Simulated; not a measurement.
Candidate structures and what became of them. ZrCl3(OH). Multiplicity 1 throughout.

Calculation: PBE0-D3(BJ)/def2-TZVP with def2 ECPs, restricted.

|  | start | first stationary point | final structure | point group | ΔE (kcal/mol) |
|---|---|---|---|---|---|
| A | square pyramidal with the centre at the apex | minimum | same bonds, tetrahedral | C3v | 0.0 |
| B | square pyramidal with the centre at the apex | minimum | same bonds, tetrahedral | C3v | 0.0 |
| C | tetrahedral | minimum | same bonds, tetrahedral | C3v | 0.0 |
| D | square planar, trans Cl/Cl, Cl/O | minimum | same bonds, tetrahedral | C3v | 0.0 |
| E | trigonal monopyramidal, O at the apex | minimum | same bonds, tetrahedral | C3v | 0.0 |
| F | seesaw, trans Cl/Cl | minimum | same bonds, tetrahedral | C3v | 0.0 |

ΔE is the electronic energy of the final structure above the lowest one found. Bonds are judged by distance (1.2 times the sum of covalent radii, 1.32 for bridging hydrogen, 1.5 where pieces are held stiffly; atoms across a flat four-ring of two O, N, S or halogen bridges, and doubly bridged s-block atoms, are not joined). These are local relaxations, not a global search.
